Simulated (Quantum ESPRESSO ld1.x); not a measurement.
Values are calculated unless marked as measured or tabulated.
Task: The aim is neutral plutonium in [Rn] 5f6 7s2. What will ld1.x (Quantum ESPRESSO 7.5) do with this input?

```
 &input
    zed=94.0,
    iswitch=1,
    rel=1,
    lsd=1,
    dft='PZ',
    config='[Yb] 5f6 7s2',
    prefix='ld1',
    max_out_wfc=37,
    file_charge='ld1.rho',
 /
```

Result: Refused. The program stops in el_config with "wrong core: Yb": the cores known are He, Ne, Ar, Kr, Xe, Hg and Rn.

Output (excerpt):

```
     Program LD1 v.7.5 starts

 %%%%%%%%%%%%%%%%%%%%%%%%%%%%%%%%%%%%%%%%%%%%%%%%%%%%%%%%%%%%%%%%%%%%%%%%%%%%%%
     Error in routine el_config (1):
     wrong core: Yb
 %%%%%%%%%%%%%%%%%%%%%%%%%%%%%%%%%%%%%%%%%%%%%%%%%%%%%%%%%%%%%%%%%%%%%%%%%%%%%%

     stopping ...
```

Run on one thread of a shared host, so times are rough (Intel(R) Xeon(R) Processor @ 2.60GHz): 0.47 s of CPU time, 0.56 s wall.
